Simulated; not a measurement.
Reaction (formal exchange of groups at the Al–N bond): `[NH2][Al]([F])[SiH3]` + `C[SiH3]` → `C[SiH2][Al]([F])[SiH3]` + NH₃

Program: an electronic-structure code. Geometries: PBE0-D4/def2-TZVP. ΔE: electronic, gas phase. CCSD(T)/CBS adds triple-zeta CCSD(T) − MP2 to the extrapolated MP2 energy (def2 sets, frozen cores). This one scheme is used for every species. Functionals use def2-TZVPP. B3LYP here is the variant with VWN-RPA as its local correlation; programs differ in this. One conformer a species, not always the lowest.

| level | ΔE (kJ/mol) | difference from CCSD(T)/CBS |
| --- | --- | --- |
| PBE-D4 | 81.4 | -19.4 |
| r2SCAN-D4 | 99.8 | -1.0 |
| PBE0-D4 | 86.4 | -14.4 |
| B3LYP-D4 | 101.0 | 0.2 |
| ωB97X-V | 100.3 | -0.5 |
| ωB97M-V | 106.1 | 5.3 |
| B2PLYP | 107.6 | 6.8 |
| PBE | 83.5 | -17.3 |
| r2SCAN | 100.7 | -0.1 |
| PBE0 | 88.7 | -12.1 |
| B3LYP | 104.4 | 3.6 |
| HF/def2-TZVPP | 116.8 | 16.0 |
| MP2/def2-TZVPP | 110.1 | 9.3 |
| SCS-MP2/def2-TZVPP | 111.6 | 10.8 |
| CCSD/def2-TZVPP | 103.8 | 3.0 |
| CCSD(T)/def2-TZVPP | 101.3 | 0.5 |
| HF/def2-QZVPP | 117.8 | 17.0 |
| MP2/def2-QZVPP | 110.2 | 9.4 |
| SCS-MP2/def2-QZVPP | 111.7 | 10.9 |
| HF/CBS(def2) | 118.0 | 17.2 |
| MP2/CBS(def2) | 109.6 | 8.8 |
| CCSD/CBS(def2) | 103.3 | 2.5 |
| CCSD(T)/CBS | 100.8 | 0 |

Largest T1 diagnostic among the species: 0.013.

In def2-TZVPP, CCSD(T) changes the Hartree–Fock value by −15.5 kJ/mol (the triples alone add −2.5 kJ/mol) and MP2 changes it by −6.7 kJ/mol. The D4 term adds −3.3 kJ/mol with B3LYP and −2.4 kJ/mol with PBE0; it sums over pairs of atoms, weighted by their polarisabilities, and B3LYP, whose exchange is more repulsive, gets the larger term.

CCSD(T)/CBS has its own doubt, a few kJ/mol and more with outer-core shells, so smaller differences from it don't rank the levels.

Wall-clock times of runs on species here (4 to 13 atoms): PBE0-D4/def2-TZVPP single point (4 runs), 0.46 to 4.5 s each on 2 to 4 threads; r2SCAN-D4/def2-TZVPP single point (4 runs), 1.4 to 6.5 s each on 2 to 4 threads; CCSD(T)/def2-QZVPP single point, 10 s on 2 threads; CCSD(T)/def2-TZVPP single point (4 runs), 1.6 s to 4.3 min each on 2 to 4 threads. They ran on various AMD EPYC and Arm Neoverse processors. The hosts were shared with other jobs. The program was a development build.
